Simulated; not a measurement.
Molecular dynamics of H$_{2}$CO

The input (input.yaml):

```yaml
accuracy: low
crystal:
  lattice:
    - [8.480926, 0.0, 0.0]
    - [0.0, 8.480926, 0.0]
    - [0.0, 0.0, 8.480926]
  atoms:
    - { symbol: O, position: [0.27016502, 0.43273709, 0.47446085] }
    - { symbol: C, position: [0.33477854, 0.43964186, 0.34615707] }
    - { symbol: H, position: [0.35162635, 0.55314094, 0.28284723] }
    - { symbol: H, position: [0.3783143, 0.32998254, 0.28738874] }
    - { symbol: O, position: [0.28125754, 0.69752106, 0.92253345] }
    - { symbol: C, position: [0.17566716, 0.77361196, 0.86435802] }
    - { symbol: H, position: [0.12720291, 0.74511479, 0.74542981] }
    - { symbol: H, position: [0.1142237, 0.87011549, 0.92850299] }
    - { symbol: O, position: [0.70633128, 0.11652706, 1.02629259] }
    - { symbol: C, position: [0.62984044, 0.22476455, 0.97225233] }
    - { symbol: H, position: [0.5366302, 0.28560733, 1.04209586] }
    - { symbol: H, position: [0.64578492, 0.26498602, 0.84832861] }
    - { symbol: O, position: [0.3935539, 0.83341062, 0.3505782] }
    - { symbol: C, position: [0.5076216, 0.90659778, 0.30439962] }
    - { symbol: H, position: [0.51856291, 1.03681765, 0.31839368] }
    - { symbol: H, position: [0.60817306, 0.84816191, 0.24156223] }
    - { symbol: O, position: [0.65504413, 0.48593259, 0.34302253] }
    - { symbol: C, position: [0.75304956, 0.45836337, 0.44461081] }
    - { symbol: H, position: [0.72636829, 0.38132975, 0.54718913] }
    - { symbol: H, position: [0.87487467, 0.50637126, 0.4366055] }
    - { symbol: O, position: [0.01111722, 0.10062557, 0.28987923] }
    - { symbol: C, position: [0.02215595, 0.20110765, 0.18857873] }
    - { symbol: H, position: [-0.03438389, 0.31901749, 0.20021195] }
    - { symbol: H, position: [0.09716703, 0.18294357, 0.08207178] }
    - { symbol: O, position: [0.71218979, 1.09353157, 0.6019115] }
    - { symbol: C, position: [0.84639697, 1.04358784, 0.60190539] }
    - { symbol: H, position: [0.87014991, 0.91457697, 0.59579177] }
    - { symbol: H, position: [0.94966039, 1.12277193, 0.61538104] }
    - { symbol: O, position: [0.32364218, 0.11040002, 0.81437445] }
    - { symbol: C, position: [0.3441824, 0.09187074, 0.67325341] }
    - { symbol: H, position: [0.31341432, 0.1862026, 0.58718938] }
    - { symbol: H, position: [0.4024599, -0.01615401, 0.62671167] }
    - { symbol: O, position: [0.97912558, 0.62892551, 0.16261457] }
    - { symbol: C, position: [0.92377943, 0.75581172, 0.19994981] }
    - { symbol: H, position: [0.90753012, 0.79302245, 0.32542789] }
    - { symbol: H, position: [0.87852423, 0.84361535, 0.11052651] }
    - { symbol: O, position: [0.73046953, 0.67020136, 0.69304973] }
    - { symbol: C, position: [0.60458389, 0.65822064, 0.76039256] }
    - { symbol: H, position: [0.57794967, 0.72437231, 0.87053388] }
    - { symbol: H, position: [0.50507682, 0.58891842, 0.71003193] }
basis:
  ecutwfc: 420.0
kpoints:
  mp_grid: { grid: [1, 1, 1] }
hamiltonian:
  xc: pbe
  dispersion: d3bj
scf:
  occupations: { method: fermi_dirac, width: 0.02 }
  lower_state_search: "off"
md:
  timestep: 0.5
  n_steps: 300
  ensemble: nvt_langevin
  temperature: 700.0
  initial_velocities: maxwell_boltzmann
  seed: 5645
  friction: 0.02
```

Run as:

```bash
$ dft run input.yaml --threads 1 --pin off --max-ram 3072MiB --backend cpu --events-out ev --progress --plain --runs-dir out
```

It starts from a partly relaxed structure (largest force component 0.46 eV/Å).

Output, in part (step lines):

```
md step     0: t =     0.00 fs  T =   682.5 K  F+E_penalty+E_count = -8491.51757994 eV  E_kin = 3.528798 eV  (10 SCF iters)
md step     1: t =     0.50 fs  T =   668.5 K  F+E_penalty+E_count = -8491.46624985 eV  E_kin = 3.456606 eV  (8 SCF iters)
md step     2: t =     1.00 fs  T =   671.0 K  F+E_penalty+E_count = -8491.31846862 eV  E_kin = 3.469392 eV  (9 SCF iters)
md step     3: t =     1.50 fs  T =   662.1 K  F+E_penalty+E_count = -8491.09998190 eV  E_kin = 3.423182 eV  (9 SCF iters)
md step     4: t =     2.00 fs  T =   616.1 K  F+E_penalty+E_count = -8490.85653540 eV  E_kin = 3.185450 eV  (8 SCF iters)
md step     5: t =     2.50 fs  T =   577.6 K  F+E_penalty+E_count = -8490.64867653 eV  E_kin = 2.986374 eV  (7 SCF iters)
md step     6: t =     3.00 fs  T =   574.1 K  F+E_penalty+E_count = -8490.50709543 eV  E_kin = 2.968187 eV  (7 SCF iters)
md step     7: t =     3.50 fs  T =   568.0 K  F+E_penalty+E_count = -8490.42421353 eV  E_kin = 2.936920 eV  (7 SCF iters)
[... lines left out ...]
```

The steps, from the saved trajectory:

```tsv
time (fs)	T (K)	potential energy less start (eV)
0.0	682	0.000
5.0	578	1.292
10.0	734	0.859
15.0	616	1.846
20.0	693	1.617
25.0	600	1.787
30.0	673	1.218
35.0	523	1.831
40.0	542	2.108
45.0	557	1.933
50.0	573	1.835
55.0	581	2.186
60.0	542	2.195
65.0	592	2.123
70.0	519	2.399
75.0	713	2.030
80.0	551	2.544
85.0	559	2.649
90.0	581	2.331
95.0	542	2.335
100.0	575	2.202
105.0	522	2.717
110.0	589	2.329
115.0	610	2.285
120.0	683	2.143
125.0	650	2.293
130.0	656	2.456
135.0	787	2.075
140.0	623	2.739
145.0	696	2.528
150.0	684	2.379
```

All steps were run. The mean temperature of the second half is 11 % below the set value. A run of 0.15 ps of so small a system gives no equilibrium averages. Limits of this set-up: coarse k mesh, low accuracy level.

Mean squared displacements from the first frame to the last, about the centre of mass: O 0.63 Å², C 0.51 Å², H 2.34 Å².

Last frame:

```xyz
40
Lattice="8.4809 0.0000 0.0000 0.0000 8.4809 0.0000 0.0000 0.0000 8.4809" Properties=species:S:1:pos:R:3
O 1.429 3.850 3.913
C 2.421 4.015 3.241
H 2.775 5.052 3.108
H 2.978 3.061 2.735
O 2.491 5.570 7.928
C 1.595 6.196 7.356
H 1.559 5.998 6.237
H 0.973 6.880 7.891
O 6.523 0.633 8.486
C 5.734 1.507 8.231
H 5.396 2.325 8.887
H 5.324 1.603 7.192
O 3.142 7.772 3.334
C 4.080 8.385 2.956
H 4.911 7.858 2.300
H 4.176 9.517 3.226
O 5.667 3.712 2.305
C 5.582 2.958 3.271
H 4.692 2.817 3.958
H 6.371 2.232 3.601
O 0.609 0.887 1.444
C -0.040 1.832 1.100
H -0.488 2.738 1.603
H -0.179 2.081 -0.048
O 5.959 9.113 5.200
C 6.910 8.419 5.399
H 7.215 8.138 6.437
H 7.493 8.178 4.438
O 2.958 1.179 6.665
C 2.077 0.850 5.852
H 1.423 0.069 6.027
H 1.887 1.612 4.886
O 7.628 5.064 1.210
C 7.520 5.630 2.309
H 8.166 5.446 3.161
H 6.794 6.529 2.541
O 4.811 6.028 5.655
C 5.346 5.405 6.550
H 6.392 5.384 6.588
H 4.839 5.023 7.460
```

The run took 11 min on 1 thread of Intel(R) Xeon(R) 6975P-C (Granite Rapids), with other jobs on the host, peak memory 0.66 GiB.
